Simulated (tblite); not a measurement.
Species: C₂H₈OSi.
Bonds: O1–C2, C2–C3, C3–Si4. Hydrogens: H5 on O1; H6, H7 on C2; H8, H9 on C3; H10, H11, H12 on Si4.

Computed with GFN2-xTB (tblite), gas phase: nudged elastic band of 9 images (0 to 8), spring 0.2 eV/Å², climbing image at the end, force threshold 0.05 eV/Å. The top image wasn't refined or checked by frequencies; at this threshold it can lie a kcal/mol or more above the true saddle point of the method.

The band describes a rotation about C2–C3 (carbinol carbon (C–OH), sp3 carbon bound to silicon), followed by the dihedral O1–C2–C3–Si4, from the optimised start (-43°) to a second optimised geometry at 63°.

Question: How does the energy change from image to image?

Answer: 
| image | dihedral (°) | E (eV) | C2–C3 (Å) | O1···Si4 (Å) | largest true force (eV/Å) |
| --- | --- | --- | --- | --- | --- |
| 0 | -43 | 0.000 | 1.522 | 2.94 | 0.01 |
| 1 | -31 | 0.011 | 1.523 | 2.82 | 0.03 |
| 2 | -18 | 0.047 | 1.527 | 2.77 | 0.05 |
| 3 | -4 | 0.089 | 1.531 | 2.80 | 0.05 |
| 4 | 10 | 0.112 | 1.534 | 2.88 | 0.04 |
| 5 | 24 | 0.109 | 1.533 | 2.97 | 0.04 |
| 6 | 38 | 0.087 | 1.532 | 3.09 | 0.05 |
| 7 | 52 | 0.061 | 1.529 | 3.21 | 0.05 |
| 8 | 63 | 0.035 | 1.529 | 3.30 | 0.01 |

Barriers of this band. The top is image 4 at 10°: 0.112 eV forward and 0.077 eV back; the end lies 0.035 eV above the start. The central bond is 0.012 Å longer at the top than at the start.

Question: What rate follows at 350 K for crossing this barrier forward?

Answer: Taking the electronic barrier for the free energy of activation (no zero-point or entropy terms, transmission 1), rate = (kT/h)·exp(−ΔE/kT) ≈ 2 × 10^11 s⁻¹, whose inverse is 6 × 10^-12 s. An error of 1 kcal/mol in the barrier changes this by a factor of 4, and the method and the loose band can each miss by that much or more. The barrier is only 3.7 kT, where transition-state theory is rough.

Question: How would the two end points share their population at 350 K, from these energies alone?

Answer: exp(−ΔE/kT) with ΔE = 0.035 eV gives 0.31 for the higher one (end) against 1 for the lower, without vibrational, rotational or degeneracy terms. GFN2-xTB can put conformers this close in the wrong order.

Question: How long is the path, and how are the images spaced?

Answer: Cartesian distances between aligned neighbours (all atoms, Å): 0.48, 0.50, 0.51, 0.52, 0.50, 0.53, 0.58, 0.63; the sum is 4.25 Å, and the top lies 47 % of the way along.

The cost below is that of the whole band run. Time: 1.2 s of wall time; peak memory 0.18 GiB. Hardware: an AMD EPYC 9R45 with one thread, shared host.
